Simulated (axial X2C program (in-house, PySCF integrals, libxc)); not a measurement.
Curves of BkH⁺ from open-shell CI on f9 s0

Computed with an in-house all-electron X2C program for linear molecules (integrals from PySCF): two-component X2C with atomic mean-field Coulomb and Gaunt terms, basis Bk dyall-v3z, H dyall-v3z (cores contracted in-house). Orbitals come from Hartree–Fock averaged over the configuration Bk f9 s0; CI then distributes these electrons over the f, s shells of Bk.

Scan along the bond; masses Bk 247.070 u, H 1.008 u. Energies in cm⁻¹ from the lowest point; levels are followed by energy order within each Ω. Lowest level at 2.027 Å: 100% f9.

| R (Å) | (1)Ω=15/2 | (1)Ω=13/2 | (1)Ω=11/2 | (1)Ω=9/2 | (1)Ω=7/2 | (1)Ω=5/2 | (1)Ω=3/2 | (1)Ω=1/2 | (2)Ω=13/2 |
| --- | --- | --- | --- | --- | --- | --- | --- | --- | --- |
| 1.885 | 981 | 1298 | 1561 | 1806 | 2028 | 2212 | 2343 | 2410 | 7091 |
| 1.956 | 269 | 617 | 907 | 1167 | 1393 | 1574 | 1699 | 1763 | 6392 |
| 2.027 | 0 | 368 | 676 | 944 | 1171 | 1348 | 1468 | 1529 | 6132 |
| 2.108 | 128 | 507 | 827 | 1099 | 1324 | 1496 | 1612 | 1670 | 6265 |
| 2.189 | 621 | 1005 | 1329 | 1601 | 1822 | 1989 | 2100 | 2156 | 6760 |
| 2.280 | 1511 | 1893 | 2215 | 2484 | 2699 | 2860 | 2966 | 3019 | 7647 |
| 2.392 | 2962 | 3335 | 3650 | 3910 | 4117 | 4270 | 4370 | 4420 | 9093 |

(1) Fit the curves (1)Ω=15/2, (1)Ω=13/2, (1)Ω=11/2, (1)Ω=9/2, (1)Ω=7/2, (1)Ω=5/2, (1)Ω=3/2, (1)Ω=1/2, (2)Ω=13/2 near their minima.

The 9 lowest curves are shown; the next is (2)Ω=11/2, from 6406 cm⁻¹.

Dynamic correlation is missing, so gaps between terms are too wide and other configurations may lie lower; the lowest level listed is that of this model, not necessarily the ground state. At most 4 roots were kept for each Ω > 0 (twice that for Ω = 0) within 2.2 eV of the lowest, so higher up levels can be missing between those listed; levels with Ω > 0 are doubly degenerate and listed once, Ω = 0 levels singly. States that fill the shells left empty in the average are placed too high.

Answers

(1) From the open-shell CI curves, Te from the lowest:

| level | Te (cm⁻¹) | Re (Å) | ωe (cm⁻¹) |
| --- | --- | --- | --- |
| (1)Ω=15/2 | 0 | 2.043 | 1508.1 |
| (1)Ω=13/2 | 370 | 2.040 | 1497.1 |
| (1)Ω=11/2 | 681 | 2.037 | 1487.2 |
| (1)Ω=9/2 | 950 | 2.036 | 1479.9 |
| (1)Ω=7/2 | 1176 | 2.036 | 1475.1 |
| (1)Ω=5/2 | 1353 | 2.037 | 1472.3 |
| (1)Ω=3/2 | 1473 | 2.038 | 1470.9 |
| (1)Ω=1/2 | 1533 | 2.039 | 1470.4 |
| (2)Ω=13/2 | 6134 | 2.041 | 1502.1 |

Without dynamic correlation distances can be off by several hundredths of an Å (long for ionic bonds, short for multiple bonds) and the wavenumbers are rough.

Run times: 9 timed runs behind this (inputs of 2 atoms) needed 1.6 to 30 s of wall time each (median 1.8 s), on one thread of Arm Neoverse V2. The hosts were shared, so the times are rough.
